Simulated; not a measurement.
A structure relaxed at PBE0-D4/def2-TZVP, charge 0, multiplicity 1:

```xyz
12

B     0.729   -0.300    2.058
N     0.266    0.525    1.029
Si   -0.834    0.079   -0.257
C     0.044   -0.077   -1.894
H     1.500    0.134    2.867
H     0.346   -1.434    2.110
H     0.612    1.475    1.020
H    -1.881    1.133   -0.363
H    -1.456   -1.207    0.139
H    -0.664   -0.335   -2.686
H     0.529    0.862   -2.172
H     0.809   -0.855   -1.851
```

Q: Give its formula and SMILES.

A: CH8BNSi, `BN[SiH2]C`.

Q: Summarise the bond lengths by kind.

A: 1 × B–N 1.397 Å; 2 × B–H 1.198 to 1.199 Å; 1 × N–Si 1.750 Å; 1 × H–N 1.011 Å; 1 × C–Si 1.864 Å; 2 × H–Si 1.483 to 1.489 Å; 3 × C–H 1.092 to 1.093 Å.

Results of the Gaussian-basis code of the program.

Wall times of runs on this molecule (12 atoms): PBE0-D4/def2-TZVP relaxation, 37 s; PBE0-D4/def2-TZVP vibrational analysis, 3.8 min. They ran on 2 threads (processor not recorded). The program was a development build.
